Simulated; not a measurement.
The gradient vanishes at this geometry of O3Zr.

```xyz
4

O      1.7539     0.0854     0.0000
Zr     0.0000     0.8274     0.0000
O     -1.7539     0.0854     0.0000
O      0.0000    -0.9982     0.0000
```
Charge 0, spin multiplicity 1.

Q: Minimum or saddle, according to B3LYP (VWN5)-D3(BJ)/def2-TZVP with def2 ECPs, restricted as run?

A: Saddle of order 2, 638i, 108i cm⁻¹. Vibrational wavenumbers (cm⁻¹): 638i, 108i, 250, 608, 677, 853. The lowest imaginary mode moves mainly O4, O1, O3. Stepping along it and relaxing lowers the energy by 207.9 kJ/mol: the atoms rearrange to a network that is planar, 4 bonds (1 O with 1 neighbour, 2 O with 2 neighbours, 1 Zr with 3 neighbours), and the point group is then Cs (first-order saddle, 188i cm⁻¹). Further pushes lead 68.6 kJ/mol lower still, to a minimum (three-dimensional, 4 bonds (1 O with 1 neighbour, 2 O with 2 neighbours, 1 Zr with 3 neighbours); Cs). The finite-difference Hessian keeps the D3 coordination weights fixed. Spin–orbit coupling is left out, which matters for heavy atoms. The multiplicity was held at 1; other spin states were not compared, and one may lie lower.
